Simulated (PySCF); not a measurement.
Delta-SCF ions had no search for a lower state. 

Cartesian coordinates (Å):
```xyz
71

O     -0.0510    -0.0050     0.0066
Zn     1.0772     1.1367     1.1462
Zn     1.0932    -1.1422    -1.1216
Zn    -1.1839     1.1276    -1.1395
Zn    -1.1922    -1.1416     1.1406
O      2.9887     0.8248     0.8041
O      3.0021    -0.8032    -0.7783
C      3.5747     0.0210     0.0094
C      5.0805     0.0230    -0.0239
C      5.7375    -0.9354    -0.9770
C      5.7522     0.8698     0.7857
H      6.8404    -0.8566    -0.9317
H      5.4406    -1.9802    -0.7516
H      5.4046    -0.7455    -2.0180
H      6.8530     0.9020     0.7899
H      5.2026     1.5447     1.4580
O      0.7298     3.0467     0.8204
O     -0.8383     3.0373    -0.8212
C     -0.0539     3.6214    -0.0062
C     -0.0286     5.1274     0.0036
C      0.9193     5.7819     0.9688
C     -0.8418     5.8013    -0.8379
H      0.8671     6.8851     0.8998
H      0.6949     5.4740     2.0106
H      1.9628     5.4576     0.7771
H     -0.8531     6.9023    -0.8603
H     -1.5104     5.2535    -1.5178
O      0.7521     0.7898     3.0562
O     -0.8566    -0.8121     3.0499
C     -0.0485    -0.0193     3.6324
C     -0.0143    -0.0155     5.1382
C      0.9586     0.9261     5.7903
C     -0.8413    -0.8419     5.8140
H      0.9109     0.8549     6.8936
H      1.9955     0.7117     5.4595
H      0.7562     1.9738     5.4870
H     -0.8463    -0.8684     6.9150
H     -1.5275    -1.5055     5.2678
O      0.7749    -0.8113    -3.0337
O     -0.8418     0.7827    -3.0473
C     -0.0273    -0.0150    -3.6199
C     -0.0356     0.0075    -5.1259
C     -0.9944     0.9600    -5.7830
C      0.8018    -0.8116    -5.7978
H     -0.9254     0.9046    -6.8861
H     -2.0377     0.7427    -5.4750
H     -0.7961     2.0030    -5.4611
H      0.8254    -0.8244    -6.8987
H      1.4773    -1.4834    -5.2482
O      0.7583    -3.0530    -0.7888
O     -0.8673    -3.0500     0.7960
C     -0.0591    -3.6310     0.0021
C     -0.0459    -5.1368    -0.0258
C      0.9013    -5.7873    -0.9944
C     -0.8680    -5.8144     0.8041
H      0.8372    -6.8908    -0.9415
H      0.6857    -5.4632    -2.0332
H      1.9467    -5.4759    -0.7926
H     -0.8863    -6.9154     0.8150
H     -1.5359    -5.2695     1.4871
O     -3.0935     0.8012    -0.8059
O     -3.1010    -0.7972     0.8063
C     -3.6767     0.0082     0.0018
C     -5.1825    -0.0001     0.0306
C     -5.8356    -0.9638     0.9809
C     -5.8579     0.8431    -0.7797
H     -6.9389    -0.8943     0.9310
H     -5.5296    -2.0063     0.7564
H     -5.5083    -0.7715     2.0232
H     -6.9589     0.8689    -0.7854
H     -5.3113     1.5224    -1.4499
```
Charge 0, spin multiplicity 1.

**Question.** Give the HOMO–LUMO gap, vertical ionisation energy (Delta-SCF), total energy, LUMO, HOMO and dipole moment at the level PBE0-D3(BJ)/def2-SVP // PBE-D3(BJ)/def2-SVP (PySCF 2.14.0).

**Answer.** 
```json
{
  "HOMO–LUMO gap": "6.41 eV",
  "vertical ionisation energy (Delta-SCF)": "8.48 eV",
  "total_energy": "-9023.1877 Ha",
  "LUMO": "-1.15 eV",
  "HOMO": "-7.55 eV",
  "dipole_moment": "0.06 D"
}
```
